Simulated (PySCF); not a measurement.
C₄H₄F₂, SMILES C=C/C(F)=C/F. Heavy atoms are numbered as in [CH2:1]=[CH:2]/[C:3]([F:4])=[CH:5]/[F:6]. Hydrogens are named by the atom that carries them.

Coordinates come from a PBE0-D3(BJ)/def2-SVP optimisation. One conformer was computed; it need not be the lowest.

Method: PBE/def2-TZVP in PySCF.

Atomic charges (e), one atom of each kind:

```csv
atom,IAO,meta-Löwdin,Mulliken
C1 (CH2),-0.32,-0.27,-0.27
C2 (CH),-0.17,-0.13,-0.17
C3,0.24,[?],0.29
F4,-0.24,[?],-0.16
C5 (CH),0.08,0.10,-0.03
F6,-0.23,[?],-0.14
H on C1,0.16,0.13,0.13
H on C2,0.16,0.13,0.11
H on C5,0.16,[?],0.12
```

Problem. What belongs in the gaps? (An estimate is asked for; the answer gives what the named calculation found.)

Solution. 
- C3, meta-Löwdin: 0.23
- F4, meta-Löwdin: -0.24
- F6, meta-Löwdin: -0.22
- H on C5, meta-Löwdin: 0.13

Problem. Give the Mayer and Wiberg (Löwdin basis) orders of the bonds. (The exact figures need the calculation; the answer reports its results.)

Solution. 
```
bond   Mayer  Wiberg
-----  -----  ------
C1–C2   1.84    2.08
C2–C3   1.08    1.29
C3–F4   1.10    1.74
C3–C5   1.65    1.87
C5–F6   1.13    1.82
```
